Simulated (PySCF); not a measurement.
C4H10BF (SMILES CCCB(C)F), singlet, geometry from GFN2-xTB; CASSCF(4,6)/STO-3G (PySCF).

A correct input:

The PySCF input:
```python
from pyscf import gto, scf, mcscf
import numpy

mol = gto.Mole()
mol.atom = '''
    B     0.22774736    1.10863802    0.37389977
    F     1.14087624    2.06728230    0.26419473
    C    -1.03700226    1.38402836    1.27681563
    H    -1.95826660    1.25900382    0.71171363
    H    -1.03494977    2.38385001    1.70216190
    H    -1.08935600    0.67093970    2.09735981
    C     0.51181589   -0.23106108   -0.42138576
    C    -0.53318988   -1.34202987   -0.30503016
    C    -0.13916021   -2.57767451   -1.10641011
    H     1.48205872   -0.62476402   -0.10046658
    H     0.64840665    0.01531479   -1.47963083
    H    -0.65507306   -1.61715290    0.74430503
    H    -1.49628998   -0.97304470   -0.66281558
    H    -0.03183176   -2.33096219   -2.16065902
    H    -0.89467244   -3.35448079   -1.01196072
    H     0.80857023   -2.97701186   -0.75119662
'''
mol.basis = 'sto-3g'
mol.verbose = 3
mol.build()

mf = scf.RHF(mol)
mf.kernel()
mc = mcscf.CASSCF(mf, 6, 4)
mc.fix_spin_(ss=0.0)
mc.kernel()
occ = numpy.linalg.eigvalsh(mc.fcisolver.make_rdm1(mc.ci, mc.ncas, mc.nelecas))[::-1]
ss = mc.fcisolver.spin_square(mc.ci, mc.ncas, mc.nelecas)[0]
print('natural occupations', occ.round(4), ' <S^2>', round(ss, 4))
```

It converges to -277.98355 Eh.

Edit:
```diff
 mf.kernel()
-mc = mcscf.CASSCF(mf, 6, 4)
+mc = mcscf.CASSCF(mf, 41, 4)
 mc.fix_spin_(ss=0.0)
```

Problem. What does the program do after this edit?

Solution. The active space reaches past the basis. The run stops with an error: `AssertionError`.

Edit:
```diff
 mf.kernel()
-mc = mcscf.CASSCF(mf, 6, 4)
+mc = mcscf.CASSCF(mf, 6, 5)
 mc.fix_spin_(ss=0.0)
```

Problem. What happens when this is run?

Solution. The active electrons leave an odd number for the core. The run stops with an error: `AssertionError`.

Edit:
```diff
 mc.fix_spin_(ss=0.0)
+mc.max_cycle_macro = 1
 mc.kernel()
```

Problem. What does the program do after this edit?

Solution. max_cycle_macro is too small. The run doesn't converge: `natural occupations [1.9968e+00 1.9936e+00 6.3000e-03 2.4000e-03 7.0000e-04 3.0000e-04]  <S^2> 0.0`.
